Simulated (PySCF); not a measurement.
# Spinor energies of Po⁷¹⁺ (polonium, charge +71)

Start: [Ne] 3s2 3p1; 3p1/2 filled at m_j = +1/2. Calculated with PySCF 2.14 in an uncontracted even-tempered set (17 s from 26 bohr⁻², ratio 2.4; 14 p from 34 bohr⁻², ratio 2.4; 4 d from 110 bohr⁻², ratio 2.6; 4 f from 170 bohr⁻², ratio 2.6): generalised Hartree-Fock with the X2C-1e Hamiltonian and a Gaussian nucleus; one run each with spin-orbit coupling (SO) switched off, then screened by Boettger's factors.

| spinor shell | electrons | ε, spin-free (eV) | ε, screened SO (eV) | weight of nominal j (screened SO) | rms radius, screened SO (bohr) |
| --- | --- | --- | --- | --- | --- |
| 1s1/2 | 2 | -100165.9 | -100115.7 | 1.000 | 0.0175 |
| 2s1/2 | 2 | -23241.7 | -23223.7 | 1.000 | 0.0696 |
| 2p1/2 | 2 | -20781.7 | -22614.5 | 1.000 | 0.0586 |
| 2p3/2 | 4 | -20781.7 | -20079.3 | 1.000 | 0.0668 |
| 3s1/2 | 2 | -9421.1 | -9415.0 | 1.000 | 0.167 |
| 3p1/2 | 1 | -8741.1 | -9231.8 | 1.000 | 0.157 |

```csv
quantity,spin-free,screened SO
E (hartree),-15710.27382,-15763.28814
M_J,1/2,1/2
⟨J²⟩,1.099,0.750
⟨L²⟩,2.001,2.048
⟨S²⟩,0.750,0.797
```

Each row is a mean over spinors that exchange with the open shell spreads.

Breit and QED terms are absent; they matter most for the inner s and p1/2 levels.

Densities and radii are taken from the X2C orbitals without a picture-change correction, which distorts them close to the nucleus.

Without spin-orbit coupling the j labels of p, d and f shells carry no meaning; the spin-free column gives the mean over the occupied spinors of each nl shell, and its ⟨J²⟩ belongs to a mixture of degenerate components.
